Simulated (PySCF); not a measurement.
**Dipole response of Rf(96+) (rutherfordium, charge +96)**

[He] 2s2 2p4, high-spin 3P determinant. Calculation: PySCF 2.14, in an even-tempered Gaussian basis (17 s from 91 bohr⁻², ratio 2.2; 10 p from 120 bohr⁻², ratio 2.2; 5 d from 450 bohr⁻², ratio 2.4; 5 f from 670 bohr⁻², ratio 2.4; 4 g from 1000 bohr⁻², ratio 2.4); the non-relativistic Hamiltonian (point nucleus). Coupled (time-dependent) response in atomic units; α is the mean over directions.

```json
{"method": "UHF", "mean α (bohr³)": "7.497e-05", "α xx, yy, zz": "0.0001087, 7.424e-06, 0.0001087", "C₆ (like pair)": "1.196e-07", "S(−4)": "2.304e-07"}
{"method": "PBE0", "mean α (bohr³)": "7.406e-05", "α xx, yy, zz": "0.0001074, 7.437e-06, 0.0001074", "C₆ (like pair)": "1.164e-07", "S(−4)": "2.356e-07"}
```

S(−4) is the Cauchy moment in α(ω) = α(0) + S(−4) ω² + …

Spin-orbit coupling is absent.

α(iu) at UHF:

| u (hartree) | α(iu) (bohr³) |
| --- | --- |
| 0 | 7.496e-05 |
| 3.00 | 7.295e-05 |
| 6.00 | 6.757e-05 |
| 12.0 | 5.268e-05 |
| 18.0 | 3.942e-05 |
| 24.0 | 3.006e-05 |
| 30.0 | 2.383e-05 |
| 45.0 | 1.571e-05 |
| 60.0 | 1.222e-05 |
| 90.0 | 9.427e-06 |
| 150 | 7.805e-06 |

A single London oscillator, α(iu) = α/(1 + u²/ω²), gives C₆ = (3/4) ω α². Matching the computed C₆ needs ω = 4 × 1.196e-07 / (3 × 7.497e-05²) = 28.4 hartree.

For an ion, C₆ is the dispersion term alone; charge-induced terms of lower order in 1/R come first.

The components differ because the open shell of this determinant is not spherical; for a pure term their mean is the scalar polarisability.

A non-relativistic calculation at this Z misses sizeable relativistic shifts. Spin-orbit coupling is strong in this species (close to jj coupling), so the high-spin LS determinant is a model state, not a physical level.
